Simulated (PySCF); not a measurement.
## Simulated characterisation data

[PySCF: shieldings: GIAO PBE0/pcSseg-1; geometry: GFN2-xTB; fast rotation and ring inversion assumed for equivalent nuclei; non-relativistic Hamiltonian; a single conformation; no solvent model]

Referencing at the same level of theory: 1H (σref 31.72), 13C (σref 186.93) vs TMS. Where no couplings were computed, multiplicities follow the n + 1 count of equivalent neighbours, and m marks all less simple cases (inequivalent or close neighbours, rings, F or P nearby). Shifts are as computed. Against solution values, carbons near 30 ppm lie about +3 ppm off and those near 130 ppm about +5 ppm. Of 1211 compounds with measured shifts, 218 miss one by over three times the rms of a fit or turn the order of signals round; such compounds aren't used in these exercises.

**1.** SMILES O1[C@H](OC)COC[Si@H]1Cl, C4H9ClO3Si. 1H NMR (500 MHz, computed): δ 5.44 (m, 1H), 5.14 (m, 1H), 3.98 (m, 1H), 3.86 (m, 1H), 3.72 (s, 3H), 3.56 (m, 1H), 2.74 (m, 1H). 13C{1H} NMR (computed): δ 101.0, 74.6, 67.4, 57.3.

**2.** `C[SiH2]c1ccc(C#N)o1`, C6H7NOSi. 1H NMR (500 MHz, computed): δ 7.37 (m, 1H), 7.09 (m, 1H), 4.69 (q, 2H), 0.48 (t, 3H). 13C{1H} NMR (computed): δ 166.4 (C), 138.1 (C), 132.1 (CH), 129.2 (CH), 116.8 (C), -6.4 (CH3).

**3.** `CO[Si]1(Cl)COCOC1`, C4H9ClO3Si. 1H NMR (500 MHz, computed): δ 5.11 (m, 1H), 4.44 (m, 1H), 4.20 (m, 2H), 3.95 (s, 3H), 3.63 (m, 2H). 13C{1H} NMR (computed): δ 99.8, 68.2, 52.6.

Run times: 3 timed runs behind this (PBE0/pcSseg-1 NMR shielding; inputs of 16 to 18 atoms) took 38 to 56 s of wall time each, on one thread of Arm Neoverse N1 or Intel Xeon 6975P-C. The hosts were shared with other jobs.
